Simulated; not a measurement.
Reactions of `CC(C)CN`.

Computed with an electronic-structure code on PBE0-D4/def2-TZVP structures; ΔE is electronic, products minus reactants. CCSD(T)/CBS is the MP2 limit (def2-TZVPP, def2-QZVPP) plus CCSD(T) − MP2 in def2-TZVPP, frozen cores. This one scheme is used for every species, atoms too. Functionals use def2-TZVPP. Open shells (•) are unrestricted, without spin–orbit coupling. Spin–orbit coupling would lower the free atoms: a little for C. For Ge, Mg, Se outer-core shells are correlated without core-valence functions, so the limit isn't a true one: a few kJ/mol of doubt a bond, and 10 to 20 or more in all where bonds break to atoms. Scalar relativity is left out up to krypton. Each species was taken in one conformer, which may not be the lowest.

```
                                                reaction  B2PLYP (kJ/mol)  MP2/CBS(def2) (kJ/mol)  CCSD(T)/CBS(def2) (kJ/mol)
`CC(C)CN` + `[OH][Ge][OH]` → `CC(C)[O][Ge][OH]` + CH₃NH₂               32                      41                          36
                           `CC(C)CN` + H₂ → `CCCN` + CH₄              -70                     -56                         -60
                                   `CC(C)CN` → `CNC(C)C`               24                      28                          26
             `CC(C)CN` + `NC[SeH]` → `CNC[SeH]` + `CCCN`               28                      36                          33
      `CC(C)CN` + `[OH][MgH]` → `CC(C)[O][MgH]` + CH₃NH₂               35                      49                          42
        `CC(C)CN` + `OC(F)[SeH]` → `C[Se]C(O)F` + `CCCN`               11                      12                          14
                           `CC(C)CN` → 4 C• + 11 H• + N•             6089                    6188                        6145
                       `CC(C)CN` → `C[CH]C`• + `[CH2]N`•              332                     386                         363
                                   `CC(C)CN` → `CCC(C)N`               -5                      -5                          -5
```

Largest T1 diagnostic: 0.016, for `[CH2]N`•.

Wall-clock times of runs on species here (2 to 16 atoms): PBE0-D4/def2-TZVPP single point (17 runs), 0.05 to 12 s each on 2 to 4 threads, plus one NVIDIA H100 GPU for one of the runs; PBE0-D4/def2-TZVP relaxation (17 runs), 0.15 s to 2 min each on 2 to 4 threads, plus one NVIDIA H100 GPU for one of the runs; MP2/def2-QZVPP single point (14 runs), 4.9 to 69 s each on 2 to 4 threads, plus one NVIDIA H100 GPU for one of the runs; PBE0-D4/def2-TZVP vibrational analysis (13 runs), 0.15 s to 5.5 min each on 2 to 4 threads. They ran on various AMD EPYC, Arm Neoverse and Intel Xeon processors (where recorded). Some hosts and some GPUs were shared, and the program was a development build.
